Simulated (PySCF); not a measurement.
Input for PySCF:
```python
from pyscf import gto, scf, dft

mol = gto.M(
    atom='''
C    -1.22297230    0.75078937   -0.51141486
C    -0.02715283    1.29312926   -0.17636825
Si    1.27639494   -0.07885050    0.24867627
C    -0.28677661   -1.22192005    0.35874349
C    -1.36635914   -0.63823961   -0.21587962
H    -2.01628783    1.31897589   -0.98269124
H     0.17189996    2.35218440   -0.14497500
H     1.96693914    0.11919603    1.51453988
H     1.99934934   -0.41289031   -0.97056525
H    -0.29750373   -2.19506248    0.82251505
H    -2.27436082   -1.18105042   -0.45077585
''',
    basis='def2-sv(p)',
    charge=1,
    spin=1,
    verbose=4,
)

mf = dft.UKS(mol)
mf.xc = 'pbe'
mf = mf.density_fit(auxbasis='def2-universal-jkfit')
mf.kernel()
```

Task: What does this run give for the nuclear repulsion energy, Mulliken (on the basis functions themselves) charges in atom order?

Result: 
The nuclear repulsion energy comes out as 199.2456 Eh and the Mulliken (on the basis functions themselves) charges in atom order is C1 0.02, C2 -0.20, Si3 0.38, C4 -0.20, C5 0.02, H6 0.17, H7 0.19, H8 0.11, H9 0.13, H10 0.19, H11 0.17.

These values belong to the state on which the SCF converged, which isn't shown to be the lowest.
